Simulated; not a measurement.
Input (B3LYP-D3(BJ)/def2-TZVP):

Input:
```yaml
crystal:
  periodic: [false, false, false]
  atoms:
    - {symbol: Se, position_ang: [-0.00468612, 0.26404930, -0.55193538]}
    - {symbol: H, position_ang: [-1.06756990, -0.61332930, -0.08058451]}
    - {symbol: H, position_ang: [1.04860058, -0.61204794, -0.05723305]}
    - {symbol: H, position_ang: [-0.01902415, 1.06665437, 0.66344940]}
basis:
  gaussian:
    orbitals: def2-TZVP
hamiltonian:
  xc: b3lyp
  dispersion: d3bj
total_charge: 1
relax: {f_tol: 0.002, max_steps: 150}
```

End of the output:

```
relax step   2: F+E_penalty+E_count = -65390.93023536 eV  Δ(F+E_penalty+E_count) = -2.128e-2 eV  max|allowed force component| = 1.943e-1 eV/Å  Δτ_max = 0.0143 Å  (27 SCF iters, accepted)
these checks for a lower state are left out or cut short: starts, cluster_reference, orbital_swaps, neighbouring_geometries, increment
integrals: 0.01 GiB planned
541 factors; their error is unknown
mean field: 0.15 GiB planned
mean field -65390.86087668 eV, -2403.0698137006 hartree, gradient 6.0e-6 eV, S^2 0.000000; 0 other end points of the search recorded, 0 dependent functions left out
the calculation of the forces begins
reference -65390.86105280 eV, -2403.0698201730 hartree; 18, 18 occupied and 48, 48 virtual orbitals, 541 factors
relax step   3: F+E_penalty+E_count = -65390.93128660 eV  Δ(F+E_penalty+E_count) = -1.051e-3 eV  max|allowed force component| = 4.742e-3 eV/Å  Δτ_max = 0.0049 Å  (27 SCF iters, accepted)
these checks for a lower state are left out or cut short: starts, cluster_reference, orbital_swaps, neighbouring_geometries, increment
integrals: 0.01 GiB planned
541 factors; their error is unknown
mean field: 0.15 GiB planned
mean field evaluation 32: about -65390.5355 eV, gradient 1.0e-4 eV
mean field -65390.86088404 eV, -2403.0698139709 hartree, gradient 6.0e-6 eV, S^2 0.000000; 0 other end points of the search recorded, 0 dependent functions left out
the calculation of the forces begins
reference -65390.86106018 eV, -2403.0698204439 hartree; 18, 18 occupied and 48, 48 virtual orbitals, 541 factors
relax step   4: F+E_penalty+E_count = -65390.93129167 eV  Δ(F+E_penalty+E_count) = -5.076e-6 eV  max|allowed force component| = 5.920e-4 eV/Å  Δτ_max = 0.0007 Å  (28 SCF iters, accepted)
integrals: 0.01 GiB planned
541 factors; their error is unknown
mean field: 0.15 GiB planned
mean field -65390.86088404 eV, -2403.0698139709 hartree, gradient 6.0e-6 eV, S^2 0.000000; 1 other end points of the search recorded, 0 dependent functions left out
the calculation of the forces begins
reference -65390.86106018 eV, -2403.0698204439 hartree; 18, 18 occupied and 48, 48 virtual orbitals, 541 factors
Total energy: -65390.93146781 eV, -2403.0724078768 hartree
Atom 0 at    -0.004610     0.271113    -0.567848 Å, force     0.000100    -0.000380     0.000505 eV/Å
Atom 1 at    -1.081647    -0.623435    -0.078825 Å, force    -0.000524    -0.000111    -0.000269 eV/Å
Atom 2 at     1.062557    -0.621920    -0.054986 Å, force     0.000475    -0.000101    -0.000341 eV/Å
Atom 3 at    -0.018980     1.079567     0.675355 Å, force    -0.000051     0.000592     0.000105 eV/Å
Dipole moment:    -0.003090    -0.124756     0.286062 e Å
```
